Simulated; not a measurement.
Ac+, 88 electrons, occupied as [Hg] 6p5 6d1 7s2 (not the ground configuration).

Method: scalar-relativistic Kohn-Sham, PBE, spin-polarised, spherical densities, finite nucleus; open shells are filled with parallel spins first (spin-orbit coupling, left out, can overturn this in heavy ions); Fermi nuclear charge, rms radius 5.6697 fm; computed with a radial shooting solver on a logarithmic mesh with Libxc functionals.

Energy parts (hartree):
| part | energy |
|---|---|
| total | -25690.5990 |
| kinetic | 29789.6873 |
| electron-nucleus | -64638.6320 |
| Hartree | 9602.6378 |
| exchange-correlation | -444.2921 |

Orbitals (lengths in bohr, moments of r in powers of bohr):
orbital  occ.  eigenvalue (hartree)   <1/r>
1s up       1             -3932.173   115.7
1s down     1             -3932.172   115.7
2s up       1             -726.3075   27.25
2s down     1             -726.3063   27.25
2p up       3             -610.3659   23.16
2p down     3             -610.3644   23.16
3s up       1             -181.4104   10.07
3s down     1             -181.4093   10.07
3p up       3             -148.9205   8.909
3p down     3             -148.9193   8.909
3d up       5             -119.1919   8.297
3d down     5             -119.1906   8.297
4s up       1             -45.35381   4.380
4s down     1             -45.35197   4.380
4p up       3             -34.72076   3.884
4p down     3             -34.71888   3.884
4d up       5             -23.49937   3.507
4d down     5             -23.49723   3.507
4f up       7             -11.42723   3.154
4f down     7             -11.42492   3.154
5s up       1             -10.01627   1.942
5s down     1             -10.01081   1.942
5p up       3              -6.80695   1.679
5p down     3              -6.80178   1.679
5d up       5              -3.31351   1.373
5d down     5              -3.30614   1.374
6s up       1              -1.84365  0.8244
6s down     1              -1.81001  0.8297
6p up       3              -1.07653  0.6659
6p down     2              -1.03428  0.6682
7s up       1              -0.37021  0.3339
6d up       1              -0.35293  0.4339
7s down     1              -0.34986  0.3253
6d down     0              -0.31789  0.4212

The highest occupied level is 7s down at -9.520 eV. The electron density at the nucleus is 5.31e+06 e/bohr^3 (large components only).

Cost: the calculation behind this took 0.34 s of wall time on one thread (processor not recorded).
